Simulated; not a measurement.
Molecular dynamics of CH$_{6}$O$_{3}$SSi

input.yaml

```yaml
crystal:
  periodic: [false, false, false]
  atoms:
    - { symbol: Si, position_ang: [0.5155, 0.5842, -0.2061] }
    - { symbol: S, position_ang: [0.9862, -1.7254, 0.6816] }
    - { symbol: O, position_ang: [-0.6647, 0.3418, -1.211] }
    - { symbol: C, position_ang: [-1.4808, -0.3181, -0.2834] }
    - { symbol: H, position_ang: [-0.7336, -1.2885, 0.3655] }
    - { symbol: O, position_ang: [0.3227, 1.41, 1.1632] }
    - { symbol: O, position_ang: [1.7946, 1.1523, -0.9914] }
    - { symbol: H, position_ang: [1.1062, -2.2577, -0.5239] }
    - { symbol: H, position_ang: [-1.953, 0.3587, 0.4248] }
    - { symbol: H, position_ang: [-2.2662, -0.835, -0.8388] }
    - { symbol: H, position_ang: [-0.1559, 1.0727, 1.9181] }
    - { symbol: H, position_ang: [2.5291, 1.5048, -0.4988] }
magnetization:
  spin_polarized: true
basis:
  gaussian: { orbitals: STO-3G }
hamiltonian:
  xc: pbe0
md:
  timestep: 0.5
  n_steps: 150
  ensemble: nve
  temperature: 100.0
  initial_velocities: maxwell_boltzmann
  seed: 590923
```

Command:

```bash
$ dft run input.yaml --threads 1 --pin off --max-ram 2048MiB --backend cpu --events-out ev --progress --plain --runs-dir out
```

It starts from a rough guess of a transition structure, not a stationary point.

Output, in part (one step line in 2, the closing report, with atoms numbered from 0):

```
md step     0: t =     0.00 fs  T =   100.0 K  F+E_penalty+E_count = -25663.66432430 eV  E_kin = 0.129260 eV  conserved = -25663.53506430 eV  (25 SCF iters)
md step     2: t =     1.00 fs  T =   270.9 K  F+E_penalty+E_count = -25663.88773451 eV  E_kin = 0.350156 eV  conserved = -25663.53757807 eV  (28 SCF iters)
md step     4: t =     2.00 fs  T =   607.5 K  F+E_penalty+E_count = -25664.32824228 eV  E_kin = 0.785317 eV  conserved = -25663.54292540 eV  (28 SCF iters)
md step     6: t =     3.00 fs  T =   870.1 K  F+E_penalty+E_count = -25664.67194742 eV  E_kin = 1.124680 eV  conserved = -25663.54726766 eV  (28 SCF iters)
md step     8: t =     4.00 fs  T =   877.6 K  F+E_penalty+E_count = -25664.68349371 eV  E_kin = 1.134359 eV  conserved = -25663.54913443 eV  (28 SCF iters)
md step    10: t =     5.00 fs  T =   701.1 K  F+E_penalty+E_count = -25664.44060077 eV  E_kin = 0.906182 eV  conserved = -25663.53441896 eV  (28 SCF iters)
md step    12: t =     6.00 fs  T =   932.1 K  F+E_penalty+E_count = -25664.74235653 eV  E_kin = 1.204844 eV  conserved = -25663.53751231 eV  (28 SCF iters)
md step    14: t =     7.00 fs  T =  1443.5 K  F+E_penalty+E_count = -25665.41932660 eV  E_kin = 1.865889 eV  conserved = -25663.55343752 eV  (28 SCF iters)
md step    16: t =     8.00 fs  T =  1586.3 K  F+E_penalty+E_count = -25665.59737689 eV  E_kin = 2.050513 eV  conserved = -25663.54686388 eV  (28 SCF iters)
md step    18: t =     9.00 fs  T =  1486.0 K  F+E_penalty+E_count = -25665.46109731 eV  E_kin = 1.920797 eV  conserved = -25663.54029992 eV  (25 SCF iters)
md step    20: t =    10.00 fs  T =  1406.7 K  F+E_penalty+E_count = -25665.35865726 eV  E_kin = 1.818333 eV  conserved = -25663.54032392 eV  (28 SCF iters)
md step    22: t =    11.00 fs  T =  1381.3 K  F+E_penalty+E_count = -25665.32507576 eV  E_kin = 1.785422 eV  conserved = -25663.53965391 eV  (28 SCF iters)
md step    24: t =    12.00 fs  T =  1439.6 K  F+E_penalty+E_count = -25665.39883411 eV  E_kin = 1.860816 eV  conserved = -25663.53801844 eV  (28 SCF iters)
md step    26: t =    13.00 fs  T =  1640.0 K  F+E_penalty+E_count = -25665.65968114 eV  E_kin = 2.119811 eV  conserved = -25663.53987051 eV  (29 SCF iters)
md step    28: t =    14.00 fs  T =  1886.8 K  F+E_penalty+E_count = -25665.98687491 eV  E_kin = 2.438877 eV  conserved = -25663.54799799 eV  (28 SCF iters)
md step    30: t =    15.00 fs  T =  1863.1 K  F+E_penalty+E_count = -25665.96097556 eV  E_kin = 2.408180 eV  conserved = -25663.55279556 eV  (28 SCF iters)
md step    32: t =    16.00 fs  T =  1539.9 K  F+E_penalty+E_count = -25665.52485949 eV  E_kin = 1.990441 eV  conserved = -25663.53441887 eV  (31 SCF iters)
md step    34: t =    17.00 fs  T =  1606.7 K  F+E_penalty+E_count = -25665.61590293 eV  E_kin = 2.076803 eV  conserved = -25663.53909962 eV  (30 SCF iters)
md step    36: t =    18.00 fs  T =  1937.3 K  F+E_penalty+E_count = -25666.05566070 eV  E_kin = 2.504205 eV  conserved = -25663.55145584 eV  (28 SCF iters)
md step    38: t =    19.00 fs  T =  1969.0 K  F+E_penalty+E_count = -25666.09259349 eV  E_kin = 2.545172 eV  conserved = -25663.54742112 eV  (28 SCF iters)
md step    40: t =    20.00 fs  T =  1751.3 K  F+E_penalty+E_count = -25665.80603253 eV  E_kin = 2.263676 eV  conserved = -25663.54235671 eV  (29 SCF iters)
md step    42: t =    21.00 fs  T =  1499.4 K  F+E_penalty+E_count = -25665.47695414 eV  E_kin = 1.938112 eV  conserved = -25663.53884253 eV  (29 SCF iters)
md step    44: t =    22.00 fs  T =  1381.2 K  F+E_penalty+E_count = -25665.32251292 eV  E_kin = 1.785300 eV  conserved = -25663.53721258 eV  (28 SCF iters)
md step    46: t =    23.00 fs  T =  1466.3 K  F+E_penalty+E_count = -25665.43472953 eV  E_kin = 1.895289 eV  conserved = -25663.53944056 eV  (28 SCF iters)
md step    48: t =    24.00 fs  T =  1641.2 K  F+E_penalty+E_count = -25665.66787118 eV  E_kin = 2.121375 eV  conserved = -25663.54649608 eV  (29 SCF iters)
md step    50: t =    25.00 fs  T =  1607.8 K  F+E_penalty+E_count = -25665.63012501 eV  E_kin = 2.078257 eV  conserved = -25663.55186754 eV  (28 SCF iters)
md step    52: t =    26.00 fs  T =  1247.4 K  F+E_penalty+E_count = -25665.15153815 eV  E_kin = 1.612427 eV  conserved = -25663.53911150 eV  (27 SCF iters)
md step    54: t =    27.00 fs  T =  1118.0 K  F+E_penalty+E_count = -25664.97827563 eV  E_kin = 1.445100 eV  conserved = -25663.53317529 eV  (28 SCF iters)
md step    56: t =    28.00 fs  T =  1415.0 K  F+E_penalty+E_count = -25665.37883494 eV  E_kin = 1.829026 eV  conserved = -25663.54980860 eV  (27 SCF iters)
md step    58: t =    29.00 fs  T =  1532.2 K  F+E_penalty+E_count = -25665.52784243 eV  E_kin = 1.980560 eV  conserved = -25663.54728229 eV  (28 SCF iters)
md step    60: t =    30.00 fs  T =  1434.2 K  F+E_penalty+E_count = -25665.39479063 eV  E_kin = 1.853845 eV  conserved = -25663.54094531 eV  (28 SCF iters)
md step    62: t =    31.00 fs  T =  1364.0 K  F+E_penalty+E_count = -25665.30242914 eV  E_kin = 1.763111 eV  conserved = -25663.53931803 eV  (28 SCF iters)
md step    64: t =    32.00 fs  T =  1407.9 K  F+E_penalty+E_count = -25665.35962267 eV  E_kin = 1.819906 eV  conserved = -25663.53971689 eV  (28 SCF iters)
md step    66: t =    33.00 fs  T =  1548.0 K  F+E_penalty+E_count = -25665.54187006 eV  E_kin = 2.000930 eV  conserved = -25663.54093960 eV  (27 SCF iters)
md step    68: t =    34.00 fs  T =  1730.0 K  F+E_penalty+E_count = -25665.77852719 eV  E_kin = 2.236195 eV  conserved = -25663.54233220 eV  (27 SCF iters)
md step    70: t =    35.00 fs  T =  1881.6 K  F+E_penalty+E_count = -25665.97880407 eV  E_kin = 2.432115 eV  conserved = -25663.54668862 eV  (27 SCF iters)
md step    72: t =    36.00 fs  T =  1831.4 K  F+E_penalty+E_count = -25665.91751773 eV  E_kin = 2.367256 eV  conserved = -25663.55026131 eV  (27 SCF iters)
md step    74: t =    37.00 fs  T =  1544.4 K  F+E_penalty+E_count = -25665.53566707 eV  E_kin = 1.996327 eV  conserved = -25663.53933985 eV  (27 SCF iters)
md step    76: t =    38.00 fs  T =  1411.9 K  F+E_penalty+E_count = -25665.36753729 eV  E_kin = 1.825014 eV  conserved = -25663.54252304 eV  (25 SCF iters)
md step    78: t =    39.00 fs  T =  1369.1 K  F+E_penalty+E_count = -25665.31588390 eV  E_kin = 1.769730 eV  conserved = -25663.54615430 eV  (28 SCF iters)
md step    80: t =    40.00 fs  T =  1233.8 K  F+E_penalty+E_count = -25665.13697376 eV  E_kin = 1.594805 eV  conserved = -25663.54216846 eV  (28 SCF iters)
md step    82: t =    41.00 fs  T =  1094.4 K  F+E_penalty+E_count = -25664.95736976 eV  E_kin = 1.414639 eV  conserved = -25663.54273059 eV  (28 SCF iters)
md step    84: t =    42.00 fs  T =   939.6 K  F+E_penalty+E_count = -25664.75635166 eV  E_kin = 1.214551 eV  conserved = -25663.54180083 eV  (27 SCF iters)
md step    86: t =    43.00 fs  T =   817.1 K  F+E_penalty+E_count = -25664.59366866 eV  E_kin = 1.056194 eV  conserved = -25663.53747432 eV  (27 SCF iters)
md step    88: t =    44.00 fs  T =   902.6 K  F+E_penalty+E_count = -25664.70350178 eV  E_kin = 1.166658 eV  conserved = -25663.53684398 eV  (27 SCF iters)
md step    90: t =    45.00 fs  T =  1202.3 K  F+E_penalty+E_count = -25665.09884451 eV  E_kin = 1.554040 eV  conserved = -25663.54480486 eV  (27 SCF iters)
md step    92: t =    46.00 fs  T =  1393.8 K  F+E_penalty+E_count = -25665.35252158 eV  E_kin = 1.801628 eV  conserved = -25663.55089335 eV  (27 SCF iters)
md step    94: t =    47.00 fs  T =  1286.4 K  F+E_penalty+E_count = -25665.20521850 eV  E_kin = 1.662812 eV  conserved = -25663.54240675 eV  (27 SCF iters)
md step    96: t =    48.00 fs  T =  1227.0 K  F+E_penalty+E_count = -25665.12523762 eV  E_kin = 1.586029 eV  conserved = -25663.53920816 eV  (27 SCF iters)
md step    98: t =    49.00 fs  T =  1363.1 K  F+E_penalty+E_count = -25665.30756418 eV  E_kin = 1.761928 eV  conserved = -25663.54563659 eV  (28 SCF iters)
md step   100: t =    50.00 fs  T =  1451.6 K  F+E_penalty+E_count = -25665.42220681 eV  E_kin = 1.876347 eV  conserved = -25663.54585933 eV  (27 SCF iters)
md step   102: t =    51.00 fs  T =  1395.3 K  F+E_penalty+E_count = -25665.35032166 eV  E_kin = 1.803572 eV  conserved = -25663.54674935 eV  (27 SCF iters)
md step   104: t =    52.00 fs  T =  1167.2 K  F+E_penalty+E_count = -25665.05068537 eV  E_kin = 1.508720 eV  conserved = -25663.54196539 eV  (27 SCF iters)
md step   106: t =    53.00 fs  T =   951.2 K  F+E_penalty+E_count = -25664.76717983 eV  E_kin = 1.229507 eV  conserved = -25663.53767282 eV  (26 SCF iters)
md step   108: t =    54.00 fs  T =   922.5 K  F+E_penalty+E_count = -25664.73139554 eV  E_kin = 1.192403 eV  conserved = -25663.53899261 eV  (27 SCF iters)
md step   110: t =    55.00 fs  T =  1038.7 K  F+E_penalty+E_count = -25664.88402369 eV  E_kin = 1.342631 eV  conserved = -25663.54139295 eV  (28 SCF iters)
md step   112: t =    56.00 fs  T =  1181.8 K  F+E_penalty+E_count = -25665.07236693 eV  E_kin = 1.527632 eV  conserved = -25663.54473515 eV  (28 SCF iters)
md step   114: t =    57.00 fs  T =  1233.6 K  F+E_penalty+E_count = -25665.13887488 eV  E_kin = 1.594542 eV  conserved = -25663.54433318 eV  (26 SCF iters)
md step   116: t =    58.00 fs  T =  1256.7 K  F+E_penalty+E_count = -25665.16458300 eV  E_kin = 1.624427 eV  conserved = -25663.54015552 eV  (28 SCF iters)
md step   118: t =    59.00 fs  T =  1401.1 K  F+E_penalty+E_count = -25665.35569736 eV  E_kin = 1.811095 eV  conserved = -25663.54460271 eV  (28 SCF iters)
md step   120: t =    60.00 fs  T =  1544.3 K  F+E_penalty+E_count = -25665.54019610 eV  E_kin = 1.996111 eV  conserved = -25663.54408481 eV  (28 SCF iters)
md step   122: t =    61.00 fs  T =  1650.8 K  F+E_penalty+E_count = -25665.67793666 eV  E_kin = 2.133808 eV  conserved = -25663.54412909 eV  (27 SCF iters)
md step   124: t =    62.00 fs  T =  1690.6 K  F+E_penalty+E_count = -25665.73090803 eV  E_kin = 2.185312 eV  conserved = -25663.54559636 eV  (28 SCF iters)
md step   126: t =    63.00 fs  T =  1592.1 K  F+E_penalty+E_count = -25665.60136170 eV  E_kin = 2.057976 eV  conserved = -25663.54338564 eV  (28 SCF iters)
md step   128: t =    64.00 fs  T =  1435.9 K  F+E_penalty+E_count = -25665.39555788 eV  E_kin = 1.856099 eV  conserved = -25663.53945875 eV  (28 SCF iters)
md step   130: t =    65.00 fs  T =  1385.6 K  F+E_penalty+E_count = -25665.32947427 eV  E_kin = 1.790966 eV  conserved = -25663.53850828 eV  (29 SCF iters)
md step   132: t =    66.00 fs  T =  1481.3 K  F+E_penalty+E_count = -25665.45710263 eV  E_kin = 1.914667 eV  conserved = -25663.54243608 eV  (29 SCF iters)
md step   134: t =    67.00 fs  T =  1566.4 K  F+E_penalty+E_count = -25665.57136873 eV  E_kin = 2.024766 eV  conserved = -25663.54660320 eV  (30 SCF iters)
md step   136: t =    68.00 fs  T =  1497.3 K  F+E_penalty+E_count = -25665.48049712 eV  E_kin = 1.935403 eV  conserved = -25663.54509388 eV  (30 SCF iters)
md step   138: t =    69.00 fs  T =  1347.9 K  F+E_penalty+E_count = -25665.28508220 eV  E_kin = 1.742294 eV  conserved = -25663.54278861 eV  (31 SCF iters)
md step   140: t =    70.00 fs  T =  1280.4 K  F+E_penalty+E_count = -25665.19310901 eV  E_kin = 1.655085 eV  conserved = -25663.53802375 eV  (30 SCF iters)
md step   142: t =    71.00 fs  T =  1448.0 K  F+E_penalty+E_count = -25665.41548487 eV  E_kin = 1.871711 eV  conserved = -25663.54377422 eV  (30 SCF iters)
md step   144: t =    72.00 fs  T =  1603.1 K  F+E_penalty+E_count = -25665.62214918 eV  E_kin = 2.072230 eV  conserved = -25663.54991928 eV  (30 SCF iters)
md step   146: t =    73.00 fs  T =  1472.4 K  F+E_penalty+E_count = -25665.44750713 eV  E_kin = 1.903182 eV  conserved = -25663.54432469 eV  (29 SCF iters)
md step   148: t =    74.00 fs  T =  1242.7 K  F+E_penalty+E_count = -25665.14425669 eV  E_kin = 1.606268 eV  conserved = -25663.53798831 eV  (30 SCF iters)
md step   150: t =    75.00 fs  T =  1187.8 K  F+E_penalty+E_count = -25665.07267357 eV  E_kin = 1.535395 eV  conserved = -25663.53727834 eV  (28 SCF iters)
Total energy: -25665.07269289 eV, -943.1740250528 hartree
Atom 0 at     0.609151     0.298710     0.148003 Å, force    -2.189355     2.055376    -4.604397 eV/Å
Atom 1 at     1.352035    -1.565423     0.664901 Å, force     0.302259    -1.078141     0.616308 eV/Å
Atom 2 at    -0.812721     0.265521    -1.143210 Å, force     0.101733    -0.561738     2.282992 eV/Å
Atom 3 at    -2.235825    -0.136183    -0.927686 Å, force    -1.155435     0.371856    -0.049415 eV/Å
Atom 4 at    -2.434488    -1.280727    -0.633532 Å, force     0.632436     2.590312    -0.271569 eV/Å
Atom 5 at     0.605308     1.581128     1.268611 Å, force    -2.140902    -1.427051     2.063277 eV/Å
Atom 6 at     1.607598     0.991693    -1.087141 Å, force     0.459495     1.813817     0.555690 eV/Å
Atom 7 at     0.620589    -2.266676    -0.236345 Å, force    -0.050169     0.211879    -0.017528 eV/Å
Atom 8 at    -2.894083     0.606063    -0.153715 Å, force     2.075929    -2.394263    -2.399865 eV/Å
Atom 9 at    -2.690308    -0.037850    -2.035760 Å, force     0.782981    -0.034865     2.832303 eV/Å
Atom 10 at    -0.109210     1.216198     1.979931 Å, force     1.568167     1.185447    -1.170104 eV/Å
Atom 11 at     1.617786     2.060245    -0.960978 Å, force    -0.387140    -2.732627     0.162308 eV/Å
Dipole moment:    -0.330647    -0.136493     0.435402 e Å
```

All steps were run. The conserved energy stayed within 1.6 meV per atom of its start (net change -0.18 meV per atom), so the integration is sound. The kinetic energy rose, since the run started high on the potential surface and went downhill. A run of 0.075 ps of so small a system gives no equilibrium averages. The orbitals were unrestricted but ended closed-shell. Limits of this set-up: minimal basis.

The planned step would form S2–H5, Si1–C4 and break Si1–S2, C4–H5. These pairs go: S2–H5 1.80 → 4.01 Å, Si1–C4 2.19 → 3.07 Å, Si1–S2 2.52 → 2.07 Å, C4–H5 1.39 → 1.20 Å. In the last frame they stand as before the step (other bonds may differ from the relaxed reactants and products). It ends as one piece, CH6O3SSi. Pairs count as bonded within 1.25 times the sum of covalent radii (0.12 Å more for H–H).

Last frame:

```xyz
12
Properties=species:S:1:pos:R:3
Si 0.609 0.299 0.148
S 1.352 -1.565 0.665
O -0.813 0.266 -1.143
C -2.236 -0.136 -0.928
H -2.434 -1.281 -0.633
O 0.605 1.581 1.269
O 1.608 0.992 -1.087
H 0.621 -2.267 -0.236
H -2.894 0.606 -0.154
H -2.690 -0.038 -2.036
H -0.109 1.216 1.980
H 1.618 2.060 -0.961
```

Time of the run: 13 min on 1 thread of Arm Neoverse V1, with other jobs on the host, peak memory 0.17 GiB.
